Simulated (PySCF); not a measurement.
Relativistic terms along the 12-electron series

Hartree-Fock calculated with PySCF 2.14 for the closed shells 1s1/2, 2s1/2, 2p1/2, 2p3/2, 3s1/2, each ion in its own even-tempered s, p basis with a Gaussian nucleus. DC is four-component Dirac-Coulomb; Gaunt and Breit enter at first order (for levels, after relaxing the spinors in their mean field); X2C-1e keeps the bare 1/r₁₂; QED is absent.

```csv
ion,E(DC) (hartree),DC − non-relativistic (hartree),X2C-1e − DC (hartree),Gaunt (hartree),Breit (hartree)
Si²⁺,-288.620,-0.6277,0.02182,0.05865,0.05473
Cr¹²⁺,-990.458,-6.414,0.1267,0.3722,0.3420
Se²²⁺,-2130.790,-28.22,0.3837,1.174,1.073
Rh³³⁺,-3913.329,-92.70,0.9292,2.916,2.660
Ba⁴⁴⁺,-6285.340,-235.8,1.860,5.919,5.395
Ho⁵⁵⁺,-9301.830,-512.7,3.328,10.62,9.682
Ir⁶⁵⁺,-12670.873,-947.9,5.317,16.82,15.35
Ac⁷⁷⁺,-17633.833,-1833,8.930,27.47,25.12
Lr⁹¹⁺,-25016.610,-3691,16.03,46.14,42.34
```

Question: With what power of Z does each term grow between Z = 24 and Z = 103?

Answer: DC − non-relativistic: 4.36; X2C-1e − DC: 3.32; Gaunt: 3.31; Breit: 3.31. One-electron relativistic terms scale as Z⁴α² at low Z and faster as Zα grows; two-electron ones (picture change, Gaunt, Breit) as Z³α².

Cost: 9 timed runs behind this needed 52 s to 3.3 min of wall time each (median 83 s), on one thread of various AMD EPYC, Arm Neoverse and Intel Xeon processors. The hosts were shared with other jobs.
